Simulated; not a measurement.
Reactions of CH4ClFSSi (`FCS[SiH2]Cl`).

Computed with an electronic-structure code on PBE0-D4/def2-TZVP structures; ΔE is electronic, products minus reactants. CCSD(T)/CBS adds triple-zeta CCSD(T) − MP2 to the extrapolated MP2 energy (def2 sets, frozen cores). This one scheme is used for every species. For Ge outer-core shells are correlated without core-valence functions, which leaves a few kJ/mol of doubt a bond. Scalar relativity is left out up to krypton. Each species was taken in one conformer, which may not be the lowest.

(1) Order these by ΔE at CCSD(T)/CBS, lowest first. (Best estimate.)
A. `FCS[SiH2]Cl` + H₂S → `S[SiH2]Cl` + `FCS`
B. `FCS[SiH2]Cl` + `COC(C)=O` → `CC(=O)O[SiH2]Cl` + `CSCF`
C. `FCS[SiH2]Cl` + `[NH2][GeH3]` → `Cl[SiH2][NH][GeH3]` + `FCS`
D. `FCS[SiH2]Cl` + `NC[SiH](Cl)Cl` → `Cl[SiH2][SiH](Cl)Cl` + `NCSCF`
E. `FCS[SiH2]Cl` + `NBO` → `NBO[SiH2]Cl` + `FCS`

Largest T1 diagnostic: 0.014, for `COC(C)=O`.

## Answers

(1) B (-72.3 kJ/mol), E (-46.0 kJ/mol), C (-18.8 kJ/mol), A (-1.1 kJ/mol), D (+103.8 kJ/mol).

Wall-clock times of runs on species here: PBE0-D4/def2-TZVP vibrational analysis (11 runs), 2.9 s to 3.6 min each. They ran on 2 to 4 threads of various Arm Neoverse and Intel Xeon processors (where recorded). Some shared hosts; development build.
